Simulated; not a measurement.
Results of a calculation; reference values are marked as such.
Species: Mt I. Configuration: [Rn] 5f14 6d6 7s2 7p1 (a chosen configuration; the ground configuration is not known).

Code: a radial shooting solver on a logarithmic mesh with Libxc functionals. Model: scalar-relativistic Kohn-Sham, PBE, spin-polarised, spherical densities, finite nucleus; open shells are filled with parallel spins first (spin-orbit coupling, left out, can overturn this in heavy ions); Fermi nuclear charge, rms radius 6.02 fm (estimated from 0.836 A^(1/3) + 0.57 fm).

Energy parts (eV):
part                       energy
total                 -1186122.95
kinetic                1534120.63
electron-nucleus      -3128757.28
Hartree                 426135.13
exchange-correlation    -17621.44

Orbitals (lengths in bohr, moments of r in powers of bohr):
orbital  occ.  eigenvalue (eV)      <r>
1s up       1        -178473.9  0.01033
1s down     1        -178473.9  0.01033
2s up       1        -35846.87  0.04335
2s down     1        -35846.75  0.04335
2p up       3        -27458.11  0.04307
2p down     3        -27458.00  0.04307
3s up       1        -9531.074   0.1129
3s down     1        -9531.028   0.1129
3p up       3        -7283.187   0.1216
3p down     3        -7283.141   0.1216
3d up       5        -5835.905   0.1120
3d down     5        -5835.820   0.1120
4s up       1        -2676.831   0.2409
4s down     1        -2676.731   0.2410
4p up       3        -1948.512   0.2683
4p down     3        -1948.423   0.2683
4d up       5        -1397.318   0.2770
4d down     5        -1397.211   0.2770
4f up       7        -873.7623   0.2639
4f down     7        -873.6601   0.2639
5s up       1        -672.7783   0.4786
5s down     1        -672.5343   0.4786
5p up       3        -432.6877   0.5509
5p down     3        -432.4778   0.5509
5d up       5        -235.0279   0.6251
5d down     5        -234.8228   0.6249
6s up       1        -116.1351    1.001
6s down     1        -115.1440   0.9958
6p up       3         -54.9893    1.258
5f up       7         -53.8985   0.7766
5f down     7         -53.4402   0.7726
6p down     3         -53.1200    1.250
7s up       1         -11.0019    2.559
6d up       5          -9.7660    1.889
7s down     1          -8.9257    2.637
6d down     1          -7.3272    1.920
7p up       1          -2.5403    4.162

The highest occupied level is 7p up at -2.540 eV. The spin density at the nucleus is -29.8 e/bohr^3 (1s -0.9, 2s -8.8, 3s 3.6, 4s 5.8, 5s 0.9, 6s -136.9, 7s 106.6). Spin moment in Bohr magnetons: 5. Summed over all electrons, <r^2> = 93.14 bohr^2, which gives a Langevin (diamagnetic) susceptibility term of -73.8 x 10^-6 cm^3/mol.

Timing: the calculation behind this took 0.42 s (wall time) on one thread (processor not recorded).
